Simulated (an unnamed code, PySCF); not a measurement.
Input for the unnamed code:
Unnamed-code input:
```yaml
crystal:
  periodic: [false, false, false]
  atoms:
    - {symbol: C, position_ang: [-0.00000000, -0.00000000, -0.59337256]}
    - {symbol: N, position_ang: [0.00000000, 0.00000000, 0.50860505]}
basis:
  gaussian:
    orbitals: STO-3G
hamiltonian:
  xc: revpbe
total_charge: 1
accuracy: high
```

### Question
Convert this to an input for PySCF.

### Answer
This is not unique; one that fits is 
```python
from pyscf import gto, scf, dft

mol = gto.M(
    atom='''
C    -0.000000   -0.000000   -0.593373
N     0.000000    0.000000    0.508605
''',
    basis='sto-3g',
    charge=1,
    spin=0,
    verbose=4,
)

mf = dft.RKS(mol)
mf.xc = 'revpbe'
mf.grids.atom_grid = (99, 590)
mf.grids.prune = None
mf.kernel()
```

Both were run: the unnamed code gave -90.965063 Eh and PySCF -90.965064 Eh, 0.000 mEh apart.
